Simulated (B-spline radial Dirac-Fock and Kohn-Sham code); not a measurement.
Dipole and non-dipole photoemission parameters of Ts 6d3/2

System: the free tennessine atom, [Rn] 5f14 6d10 7s2 7p5 (predicted ground configuration); threshold 39.89 eV (orbital energy of the model). These are calculated numbers from a radial finite-basis atomic code; the model is Dirac-Hartree-Slater photoionisation with a Latter tail; cross sections with all multipoles, angular parameters from the dipole term and its interference with E2.

Input of the calculation (task.json; shells as n, l, electrons):

```json
{"items": [{
  "Z": 117,
  "q": 0,
  "cfg": [[1, 0, 2], [2, 0, 2], [2, 1, 6], [3, 0, 2], [3, 1, 6], [3, 2, 10], [4, 0, 2], [4, 1, 6], [4, 2, 10], [4, 3, 14], [5, 0, 2], [5, 1, 6], [5, 2, 10], [5, 3, 14], [6, 0, 2], [6, 1, 6], [6, 2, 10], [7, 0, 2], [7, 1, 5]],
  "A": 294,
  "rrms": 6.1289,
  "do": "xps",
  "hv": [62.4, 68.0, 76.0, 83.5, 97.2, 113.0, 120.0, 200, 300, 400, 591.0, 710.0, 997.0, 1140.0, 1150.0, 1380.0, 1486.9, 1530.0, 1630.0, 1880.0, 2000, 3680.0, 4200.0, 4750.0, 6000, 9251.7, 11000.0, 11100.0, 12000, 14100.0]
}]}
```

Run with: `python xray2_run.py task.json out`

For linearly polarised light dσ/dΩ = σ/(4π) [1 + β P₂(cos θ) + (δ + γ cos²θ) sin θ cos φ], with θ from the polarisation vector and φ the angle between the beam and the projection of the electron momentum on the plane normal to the polarisation.

```
hν (eV)  σ (kb)       β       γ       δ
   62.4   12200   0.427  -0.011  -0.002
     68    8650   0.520  -0.016   0.001
     76    5660   0.665  -0.005   0.014
   83.5    3930   0.795   0.064   0.030
   97.2    2180   1.007   0.026  -0.003
    113    1230   1.214  -0.035   0.002
    120     977   1.297  -0.040   0.007
    200     127   1.694   0.358   0.015
    300    34.9   0.227   0.475  -0.049
    400    25.6  -0.823  -0.016   0.031
    591    23.2  -0.659  -0.111   0.113
    710    21.6  -0.408  -0.006   0.113
    997       ?       ?       ?       ?
   1140    15.4   0.183   0.228   0.059
   1150    15.2   0.192   0.230   0.058
   1380    12.6   0.379   0.253   0.034
 1486.9    11.6   0.449   0.250   0.025
   1530    11.2   0.475   0.248   0.022
   1630    10.3   0.531   0.239   0.016
   1880    8.55   0.649   0.207   0.004
   2000    7.83   0.697   0.188   0.000
   3680    2.87   1.079  -0.017   0.004
   4200    2.23   1.143  -0.035   0.014
   4750    1.75   1.197  -0.035   0.024
   6000    1.07   1.285   0.020   0.047
 9251.7   0.394   1.407   0.338   0.096
  11000   0.256   1.439   0.553   0.117
  11100   0.250   1.441   0.565   0.118
  12000   0.205   1.452   0.679   0.127
  14100   0.134   1.471   0.944   0.146
```

Q: Give the values at 997 eV.

A: σ = 17.3 kb, β = 0.031, γ = 0.183, δ = 0.077.
